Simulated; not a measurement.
Spin polarisation of the 5f1 shell in the thorium ion Th2+. Start: [Rn] 5f(up 0.5, down 0.5) 6d(up 0.5, down 0.5); electrons of 5f are moved from spin down to spin up, other shells keep equal spins. Calculated with a radial shooting solver on a logarithmic mesh with Libxc functionals: scalar-relativistic Kohn-Sham, r2SCAN, spin-polarised, spherical densities, finite nucleus; meta-GGA in the generalised Kohn-Sham scheme; Fermi nuclear charge, rms radius of each element as measured or else 0.836 A^(1/3) + 0.57 fm.

moment (Bohr magnetons) = 0: E - E(0) (eV) 0.000; e(5f up) (eV) -13.146; e(5f down) (eV) -13.146; 6d down minus up (eV) 0.000; 6p down minus up (eV) 0.000
moment (Bohr magnetons) = 0.25: E - E(0) (eV) -0.011; e(5f up) (eV) -13.234; e(5f down) (eV) -13.054; 6d down minus up (eV) 0.092; 6p down minus up (eV) 0.129
moment (Bohr magnetons) = 0.5: E - E(0) (eV) -0.045; e(5f up) (eV) -13.319; e(5f down) (eV) -12.959; 6d down minus up (eV) 0.185; 6p down minus up (eV) 0.258
moment (Bohr magnetons) = 0.75: E - E(0) (eV) -0.101; e(5f up) (eV) -13.400; e(5f down) (eV) -12.860; 6d down minus up (eV) 0.278; 6p down minus up (eV) 0.388
moment (Bohr magnetons) = 1: E - E(0) (eV) -0.180; e(5f up) (eV) -13.477; e(5f down) (eV) -12.757; 6d down minus up (eV) 0.372; 6p down minus up (eV) 0.518

At moment 1 the spin-polarisation energy is -0.180 eV and the 5f exchange splitting 0.720 eV, that is 0.720 eV per Bohr magneton; E = -I m^2/4 would give I = 0.721 eV.

Cost: 5 timed runs behind this took 0.31 to 0.34 s of wall time each (median 0.34 s), on one thread (processor not recorded).
